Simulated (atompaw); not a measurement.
## Pseudopotential generation for nickel (Ni): PAW (atompaw), LDA (PW92), scalar-relativistic.

atompaw 4.2.0.5 was run on this input:

```
Ni 28
LDA-PW scalarrelativistic loggrid 1500 logderivrange -11 5 401
4 4 3 0 0 0
4 0 1
4 1 0
3 2 8
0 0 0
c
c
v
v
c
v
v
v
2
1.70 1.30 1.65 1.55
n
n
y
-0.3
n
custom rrkj gramschmidtortho sinc
3 0 vpsmatchnc
1.05
1.10
1.10
1.70
1.70
1.70
PWSCFOUT
UPFDX 0.0125d0 UPFXMIN -7.d0 UPFZMESH 28.d0
END
```

Command:

```bash
atompaw < Ni.input > Ni.log
```

Output (summary file):

```
[... start of the log left out ...]
   Valence                  :     -422.92416065759488

 PAW parameters:
       lmax =            2
         rc =    1.7114228327528824
        irc =         1039
   rc_shape =    1.3104968619043229
    rc_vloc =    1.6552648040048541
    rc_core =    1.5613851616050811
   Vloc: VPS match (norm-conservation) with l= 3;e=   0.0000E+00
   Projector type: RRKJ pseudization + Gram-Schmidt ortho.
   Sinc^2 compensation charge shape zeroed at   1.3105E+00

 Number of basis functions     6
 No.   n  nodes  l      Energy         Cp coeff         Occ
  1    3    2    0   -0.8797128E+01  0.1000000E+01  0.2000000E+01
  2    4    3    0   -0.9926595E+00  0.4498796E-02  0.1000000E+01
  3    3    1    1   -0.5913732E+01  0.1000000E+01  0.6000000E+01
  4    4    2    1   -0.5728079E+00  0.8597678E+00  0.0000000E+00
  5    3    0    2   -0.1342351E+01  0.1000000E+01  0.8000000E+01
  6  999    1    2   -0.3000000E+00  0.6327076E+00  0.0000000E+00

 Eigenvalues of overlap operator (in the basis of projectors):
    1       -1.98168879E+01
    2        1.54028565E-01
    3        6.64336701E-01
    4        4.39188505E+00
    5        2.58206951E+01
    6        7.38340364E+03

The overlap operator has at least one negative eigenvalue!
It might be not positive definite...
Program is stopping.
This probably means that your projectors are too similar
or that your PAW basis is incomplete.
Advice: try to change your input parameters (f.i. : reference energies).
```

The run stopped because the overlap operator built from these waves and projectors is not positive definite.

The run took about 3.4 s on one core of a shared server CPU.
